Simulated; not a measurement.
Values are calculated unless marked as measured or tabulated.
Problem. Neutral moscovium, [Rn] 5f14 6d10 7s2 7p3. Level of theory: non-relativistic Kohn-Sham, exchange-only PBE, spin-polarised, spherical densities, point nucleus (a radial shooting solver on a logarithmic mesh with Libxc functionals). Every spin shell is full or empty, so the densities are truly spherical. Functionals are evaluated on that one density, not self-consistently. Rank these orbital-free kinetic functionals by their error against the exact value of the orbitals, and give that value: Thomas-Fermi, von Weizsacker, TF + vW/9, TF + vW/5, LC94, APBEK, revAPBEK, Perdew 92, Thakkar, LKT, PG1, Ernzerhof.

Solution. Exact: 43581.9 hartree. From best to worst, with 100 (|E| - |E exact|)/|E exact| (equal figures are ties): LC94 +0.04, APBEK +0.05, revAPBEK +0.16, Ernzerhof -0.45, Perdew 92 -0.62, TF + vW/9 -0.62, Thakkar -0.87, TF + vW/5 +2.16, Thomas-Fermi -4.10, PG1 +10.79, LKT +13.89, von Weizsacker -68.68.

Timing: the run behind this took 0.4 s on one thread (processor not recorded).
